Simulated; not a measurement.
Reactions of CH8BFSi2 (`BC(F)[SiH2][SiH3]`).

Gas-phase electronic energies from the program, PBE0-D4/def2-TZVP geometries. CBS: MP2 limit from def2 TZ/QZ plus the TZ coupled-cluster correction, frozen cores. This one scheme is used for every species. Functionals use def2-TZVPP. B3LYP here is the variant with VWN-RPA as its local correlation; programs differ in this. def2 core potentials past Kr. For As, Ge, In outer-core shells are correlated without core-valence functions, which leaves a few kJ/mol of doubt a bond. Scalar relativity is left out up to krypton. Each species was taken in one conformer, which may not be the lowest. Close contacts that the SMILES don't draw, and that count in the energies: Cl···B 2.15 Å in `BC(F)Cl`.

| reaction | CCSD(T)/CBS(def2) (kJ/mol) |
| --- | --- |
| `BC(F)[SiH2][SiH3]` + `C=C1O[SiH2]1` → `B/C=C1\O[SiH2]1` + `FC[SiH2][SiH3]` | ? |
| `BC(F)[SiH2][SiH3]` + `C#CC[SiH3]` → `C#CC([SiH3])[SiH3]` + `BC(F)[SiH3]` | -4 |
| `BC(F)[SiH2][SiH3]` + `C[O][Al]([OH])[F]` → `C[O][Al]([F])[O][SiH3]` + `BC(F)[SiH3]` | -106 |
| `BC(F)[SiH2][SiH3]` + `OC[AsH2]` → `B[AsH]CO` + `FC[SiH2][SiH3]` | -11 |
| `BC(F)[SiH2][SiH3]` + `O[Si]S` → `[SiH3]O[Si]S` + `BC(F)[SiH3]` | -99 |
| `BC(F)[SiH2][SiH3]` + `CNBN` → `BNBNC` + `FC[SiH2][SiH3]` | ? |
| `BC(F)[SiH2][SiH3]` + `[BH]1[O][GeH2]1` → `[SiH3][B]1[O][GeH2]1` + `BC(F)[SiH3]` | ? |
| `BC(F)[SiH2][SiH3]` + HCl → `BC(F)Cl` + `[SiH3][SiH3]` | 41 |
| `BC(F)[SiH2][SiH3]` + `[NH2][InH][OH]` → `[OH][InH][NH][SiH3]` + `BC(F)[SiH3]` | -60 |
| `BC(F)[SiH2][SiH3]` + `[AlH2][SH]` → `B[S][AlH2]` + `FC[SiH2][SiH3]` | -65 |

Fill in the missing values. (An estimate is asked.)

The program gave: `BC(F)[SiH2][SiH3]` + `C=C1O[SiH2]1` → `B/C=C1\O[SiH2]1` + `FC[SiH2][SiH3]`: -23.1 kJ/mol; `BC(F)[SiH2][SiH3]` + `CNBN` → `BNBNC` + `FC[SiH2][SiH3]`: -104.9 kJ/mol; `BC(F)[SiH2][SiH3]` + `[BH]1[O][GeH2]1` → `[SiH3][B]1[O][GeH2]1` + `BC(F)[SiH3]`: +0.7 kJ/mol.

Largest T1 diagnostic: 0.017, for `[BH]1[O][GeH2]1`.

Wall times of runs on species here (2 to 13 atoms): PBE0-D4/def2-TZVPP single point (24 runs), 0.2 to 4.1 s each on 2 to 4 threads, plus one NVIDIA H100 GPU for one of the runs; PBE0-D4/def2-TZVP vibrational analysis (19 runs), 1.5 s to 4 min each on 2 to 4 threads. They ran on various AMD EPYC, Arm Neoverse and Intel Xeon processors (where recorded). Some hosts and some GPUs were shared with other jobs. The program was a development build.
